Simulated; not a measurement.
All-electron atom: the neptunium ion Np8+ in [Hg] 6p5 (not the ground configuration).

Calculated with a radial shooting solver on a logarithmic mesh with Libxc functionals: scalar-relativistic Kohn-Sham, PBE, spin-polarised, spherical densities, finite nucleus; open shells are filled with parallel spins first (spin-orbit coupling, left out, can overturn this in heavy ions); Fermi nuclear charge, rms radius 5.7436 fm.

Energy parts (hartree):
part                       energy
total                 -28734.3546
kinetic                33902.8891
electron-nucleus      -72473.8360
Hartree                10313.1929
exchange-correlation    -476.6006

Orbitals (lengths in bohr, moments of r in powers of bohr):
1s up: occ. 1; eigenvalue (hartree) -4378.295; <r^2> 0.0002540; <r> 0.01344
1s down: occ. 1; eigenvalue (hartree) -4378.292; <r^2> 0.0002540; <r> 0.01344
2s up: occ. 1; eigenvalue (hartree) -825.6365; <r^2> 0.003789; <r> 0.05640
2s down: occ. 1; eigenvalue (hartree) -825.6354; <r^2> 0.003789; <r> 0.05640
2p up: occ. 3; eigenvalue (hartree) -684.5926; <r^2> 0.003405; <r> 0.05269
2p down: occ. 3; eigenvalue (hartree) -684.5909; <r^2> 0.003405; <r> 0.05269
3s up: occ. 1; eigenvalue (hartree) -212.4857; <r^2> 0.02426; <r> 0.1455
3s down: occ. 1; eigenvalue (hartree) -212.4843; <r^2> 0.02426; <r> 0.1455
3p up: occ. 3; eigenvalue (hartree) -173.4123; <r^2> 0.02611; <r> 0.1500
3p down: occ. 3; eigenvalue (hartree) -173.4108; <r^2> 0.02611; <r> 0.1500
3d up: occ. 5; eigenvalue (hartree) -139.9512; <r^2> 0.02176; <r> 0.1365
3d down: occ. 5; eigenvalue (hartree) -139.9497; <r^2> 0.02176; <r> 0.1365
4s up: occ. 1; eigenvalue (hartree) -57.70104; <r^2> 0.1117; <r> 0.3147
4s down: occ. 1; eigenvalue (hartree) -57.69881; <r^2> 0.1117; <r> 0.3147
4p up: occ. 3; eigenvalue (hartree) -44.92906; <r^2> 0.1306; <r> 0.3393
4p down: occ. 3; eigenvalue (hartree) -44.92671; <r^2> 0.1306; <r> 0.3393
4d up: occ. 5; eigenvalue (hartree) -32.23227; <r^2> 0.1423; <r> 0.3518
4d down: occ. 5; eigenvalue (hartree) -32.22971; <r^2> 0.1423; <r> 0.3518
4f up: occ. 7; eigenvalue (hartree) -18.85528; <r^2> 0.1406; <r> 0.3468
4f down: occ. 7; eigenvalue (hartree) -18.85262; <r^2> 0.1406; <r> 0.3468
5s up: occ. 1; eigenvalue (hartree) -16.15300; <r^2> 0.4721; <r> 0.6502
5s down: occ. 1; eigenvalue (hartree) -16.14743; <r^2> 0.4720; <r> 0.6503
5p up: occ. 3; eigenvalue (hartree) -12.14387; <r^2> 0.5956; <r> 0.7291
5p down: occ. 3; eigenvalue (hartree) -12.13848; <r^2> 0.5952; <r> 0.7289
5d up: occ. 5; eigenvalue (hartree) -7.92917; <r^2> 0.8010; <r> 0.8417
5d down: occ. 5; eigenvalue (hartree) -7.92120; <r^2> 0.7988; <r> 0.8407
6s up: occ. 1; eigenvalue (hartree) -5.50641; <r^2> 1.954; <r> 1.328
6s down: occ. 1; eigenvalue (hartree) -5.47243; <r^2> 1.949; <r> 1.326
6p up: occ. 3; eigenvalue (hartree) -4.33140; <r^2> 2.596; <r> 1.530
6p down: occ. 2; eigenvalue (hartree) -4.29329; <r^2> 2.600; <r> 1.531

The highest occupied level is 6p down at -116.83 eV. The density falls to 0.001 e/bohr^3 at r = 2.96 bohr. Summed over all electrons, <r^2> = 34.26 bohr^2, which gives a Langevin (diamagnetic) susceptibility term of -27.1 x 10^-6 cm^3/mol. The spin density at the nucleus is -14.52 e/bohr^3 (1s -2.36, 2s 0.78, 3s 0.85, 4s 0.49, 5s 1.51, 6s -15.79). The electron density at the nucleus is 7.467e+06 e/bohr^3 (large components only). Spin moment in Bohr magnetons: 1.

Run time: the calculation behind this needed 0.37 s of wall time on one thread (processor not recorded).
